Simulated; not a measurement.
Reactions of C2H8GeOSe, SMILES `C[O][GeH]([CH3])[SeH]`.

Computed with an electronic-structure code on PBE0-D4/def2-TZVP structures; ΔE is electronic, products minus reactants. CCSD(T)/CBS is the MP2 limit (def2-TZVPP, def2-QZVPP) plus CCSD(T) − MP2 in def2-TZVPP, frozen cores. DFT in def2-TZVPP. B3LYP here is the variant with VWN-RPA as its local correlation; programs differ in this. def2 core potentials past Kr. For Ge, Se, Zr outer-core shells are correlated without core-valence functions, which leaves a few kJ/mol of doubt a bond. Scalar relativity is left out up to krypton. Each species was taken in one conformer, which may not be the lowest.

```csv
reaction,CCSD(T)/CBS(def2) (kJ/mol)
`C[O][GeH]([CH3])[SeH]` + `C=C(O)S` → `[CH3][GeH]([OH])[SeH]` + `C=C(S)OC`,-17
`C[O][GeH]([CH3])[SeH]` + `C#CC[SiH3]` → `C#CC[SeH]` + `C[O][GeH]([CH3])[SiH3]`,109
`C[O][GeH]([CH3])[SeH]` + `FC1O[SiH2]1` → `FC1([SeH])O[SiH2]1` + `C[O][GeH2][CH3]`,112
`C[O][GeH]([CH3])[SeH]` + `CC(C)C(C)Cl` → `C[O][GeH]([Cl])[SeH]` + `CC(C)C(C)C`,-86
`C[O][GeH]([CH3])[SeH]` + `C[SiH2]N` → `N[SiH2]C[SeH]` + `C[O][GeH2][CH3]`,112
`C[O][GeH]([CH3])[SeH]` + `CC(C)(C)[NH][Zr]([F])([F])[F]` → `C[O][GeH]([CH3])[NH]C(C)(C)C` + `[F][Zr]([F])([F])[SeH]`,30
`C[O][GeH]([CH3])[SeH]` + H₂Se → `[SeH][SeH]` + `C[O][GeH2][CH3]`,?
`C[O][GeH]([CH3])[SeH]` + `CC(=O)[SeH]` → `C[Se]C(C)=O` + `[CH3][GeH]([OH])[SeH]`,?
```

(1) Fill in the missing values. (An estimate is asked.)

Largest T1 diagnostic: 0.016, for `[F][Zr]([F])([F])[SeH]`.

## Answers

(1) The calculation gave: `C[O][GeH]([CH3])[SeH]` + H₂Se → `[SeH][SeH]` + `C[O][GeH2][CH3]`: +72.9 kJ/mol; `C[O][GeH]([CH3])[SeH]` + `CC(=O)[SeH]` → `C[Se]C(C)=O` + `[CH3][GeH]([OH])[SeH]`: -57.1 kJ/mol.

Wall-clock times of runs on species here (3 to 26 atoms): PBE0-D4/def2-TZVPP single point (22 runs), 0.56 to 15 s each on 2 to 6 threads, plus one NVIDIA H100 GPU for 5 of the runs; PBE0-D4/def2-TZVP vibrational analysis (11 runs), 4.5 s to 4.6 min each on 2 to 4 threads, plus one NVIDIA H100 GPU for one of the runs. They ran on various AMD EPYC, Arm Neoverse and Intel Xeon processors (where recorded). Some hosts and some GPUs were shared, and the program was a development build.
